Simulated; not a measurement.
Species: C$_{8}$H$_{12}$O, SMILES `C1C[C@H]2C[C@@]1(CC2)C=O` (O–C–C–C torsion 131°) (charge 0, multiplicity 1), formula C8H12O.

**Question.** How many basis functions does frozen-core CCSD(T)/cc-pVDZ // CAM-B3LYP-D3(BJ)/def2-SVP use, how many core orbitals are frozen, and how many electrons are correlated?

**Answer.** 186 basis functions and 9 frozen orbitals, which leaves 50 correlated electrons. Core time is of the order of minutes.
